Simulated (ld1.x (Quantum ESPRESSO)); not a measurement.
**Th: one change to a TM semilocal potential, before and after**

thorium (Th), norm-conserving Troullier–Martins (semilocal form), made with ld1.x (Quantum ESPRESSO) 7.5 (PBE, scalar-relativistic). Core [Rn], reference 5f0 6d2 7s1.5 7p0 (charge +0.5). Waves: 7p (bound, empty): rc 4.10 bohr; 6d (bound): rc 2.75 bohr; 5f (bound, empty): rc 1.10 bohr; 7s (bound): rc 3.25 bohr. Local part: the s channel. Core correction: a·sin(br)/r model core inside 1.15 bohr.

Change: wave 7s (bound): rc 3.25 bohr becomes 7s (bound): rc 3.92 bohr.

Cutoffs: the cutoffs (Ry, on a coarse ladder) from which the occupation-weighted sum of valence levels, in a spherical-Bessel basis at the reference potential, stays within 10 and 1 mRy of its value at 400 Ry; they do not see the model core or the augmentation charge, which bear on the density cutoff. Errors are all-electron minus pseudo energies relative to the spin-unpolarised reference configuration.

How do hardness, ghosts and transferability respond?

The potential gets softer (8 Ry and 18 Ry → 8 Ry and 15 Ry); the errors of the 7 common tests hardly move; neither file shows a bound ghost. A larger radius leaves more room for a smooth pseudo-wave, so fewer plane waves are needed. A semilocal file is local in each channel, so a ghost entry of none says nothing of the separable form that plane-wave codes build from it.

```tsv
quantity	base	changed
cutoff, loose	8 Ry	8 Ry
cutoff, tight	18 Ry	15 Ry
bound ghosts	none	none
error for 5f0 6d2 7s2 7p0, meV [ΔE -2.81 eV]	-0.1	-0.1
error for 5f0 6d2 7s1 7p0, meV [ΔE 4.07 eV]	-3.4	-3.5
error for 5f0 6d2 7s0 7p0, meV [ΔE 16.26 eV]	-42	-44
error for 5f0 6d1 7s0 7p0, meV [ΔE 35.07 eV]	-238	-242
error for 5f1 6d1 7s2 7p0, meV [ΔE -2.63 eV]	-448	-449
error for 5f0 6d2 7s0 7p2, meV [ΔE 3.87 eV]	-33	-35
error for 5f0 6d2 7s0 7p1, meV [ΔE 8.09 eV]	-24	-25
s: phases at 4.46 bohr within 0.05 rad from the reference energy up to (Ry; the scan ends near 5)	0.6	0.6
p: phases at 4.46 bohr within 0.05 rad from the reference energy up to (Ry; the scan ends near 5)	0.6	0.6
d: phases at 4.46 bohr within 0.05 rad from the reference energy up to (Ry; the scan ends near 5)	0.7	0.7
f: phases at 4.46 bohr within 0.05 rad from the reference energy up to (Ry; the scan ends near 5)	to the end of the scan	to the end of the scan
```

Base: The cutoffs count occupied waves only; the empty 5f level needs 110 Ry at the loose tolerance. Changed file: The cutoffs count occupied waves only; the empty 5f level needs 110 Ry at the loose tolerance.

Of two timed runs behind this, the shorter took 2.2 s of wall time and the longer 3.3 s, on one thread (processor not recorded).
